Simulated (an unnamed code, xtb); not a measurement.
## C2H7CuSn: which of two structures lies lower

Structure I is `C[CH2][SnH2][Cu]`, a singlet and structure II is a singlet given by its coordinates. Both are isolated molecules in the gas phase, relaxed with B3LYP-D3(BJ)/def2-SVP; the shapes shown needn't be the lowest conformers.

I (Å):

```
atom    x (Å)    y (Å)    z (Å)
   C  -1.6642  -0.8614   0.9796
   C  -0.2533  -1.3686   0.6916
  Cu  -1.3984  -4.7053   2.1786
  Sn  -0.1682  -3.5451   0.3901
   H  -2.0902  -1.3452   1.8751
   H  -2.3515  -1.0700   0.1427
   H  -1.6840   0.2290   1.1538
   H   0.4332  -1.1373   1.5216
   H   0.1651  -0.9035  -0.2160
   H   1.5016  -4.0062   0.2772
   H  -0.8476  -3.8645  -1.1772
```

II (Å):

```xyz
11

C    -0.4032   -0.1046   -2.0342
C     1.4237   -1.1394    1.8885
Cu    1.5614    0.4211    0.7672
Sn   -0.6501    1.1257   -0.1854
H     2.4700   -1.4635    2.0425
H    -1.3783   -0.5156   -2.3376
H     0.9736   -0.9070    2.8661
H     0.3085   -0.9296   -1.8857
H    -0.0231    0.5414   -2.8432
H     0.8677   -1.9691    1.4252
H     1.2995    1.6842   -0.2624
```

Close contacts (Å): C1–Sn4 2.23, C2–Cu3 1.93, Cu3–Sn4 2.51, C1–H6 1.10, C1–H8 1.10, C1–H9 1.10, C2–H5 1.11, C2–H7 1.10, C2–H10 1.10, Cu3–H11 1.65, Sn4–H11 2.03.

Question: Estimate E(II) − E(I) at the level CCSD(T)/def2-SVP + ΔMP2/def2-TZVPP.

Answer: Not settled: CCSD(T)/def2-SVP + ΔMP2/def2-TZVPP gives E(II) − E(I) = −2.4 kcal/mol, but this leans on the basis-set step: CCSD(T) alone gives +3.5 kcal/mol.

Level by level:

| level | geometry | E(II) − E(I) (kcal/mol) | departure from the last row (kcal/mol) | job, with rough time for the two |
| --- | --- | --- | --- | --- |
| B3LYP-D3(BJ)/def2-SVP | B3LYP-D3(BJ)/def2-SVP | −3.0 | −0.6 | optimisation, 3.6 min |
| HF/def2-SVP | B3LYP-D3(BJ)/def2-SVP | +25.4 | +27.8 | part of the CCSD(T) run |
| MP2/def2-SVP | B3LYP-D3(BJ)/def2-SVP | −0.4 | +2.0 | part of the CCSD(T) run |
| CCSD(T)/def2-SVP | B3LYP-D3(BJ)/def2-SVP | +3.5 | +6.0 | single point |
| CCSD(T)/def2-SVP + ΔMP2/def2-TZVPP | B3LYP-D3(BJ)/def2-SVP | −2.4 |  | single point, 1.7 min |

HF/def2-SVP, CCSD(T)/def2-SVP put the two in the other order. MP2/def2-SVP finds them nearly level. The largest departure from CCSD(T)/def2-SVP + ΔMP2/def2-TZVPP is that of HF/def2-SVP, 27.8 kcal/mol. Levels run at GFN2-xTB geometries aren't shown. The last row adds to CCSD(T) the change of the MP2 difference between the two basis sets, here −6.0 kcal/mol, a large step that makes the value less sure.

With harmonic frequencies from B3LYP-D3(BJ)/def2-SVP (ideal gas, rigid rotor, one conformer each, 298.15 K, 1 atm): on the last row, ΔE + ΔZPE = −3.4 kcal/mol. A mode under 50 cm⁻¹ makes harmonic enthalpies and free energies unreliable, so none is given.

The T1 diagnostic of structure II is large, so the coupled-cluster value is less sure. The correlated steps freeze 11 core orbitals; the filled d shell of Sn is correlated; the last core shell of Cu is correlated, in a basis made for valence electrons. Atoms past krypton carry core potentials in the def2 sets and no spin–orbit term is included. Codes used: unnamed code; the last row on 2 threads of Arm Neoverse V2 on a shared host.

Hardware: 2 threads of Arm Neoverse V2. The machines were shared, and the unnamed code was a development build.
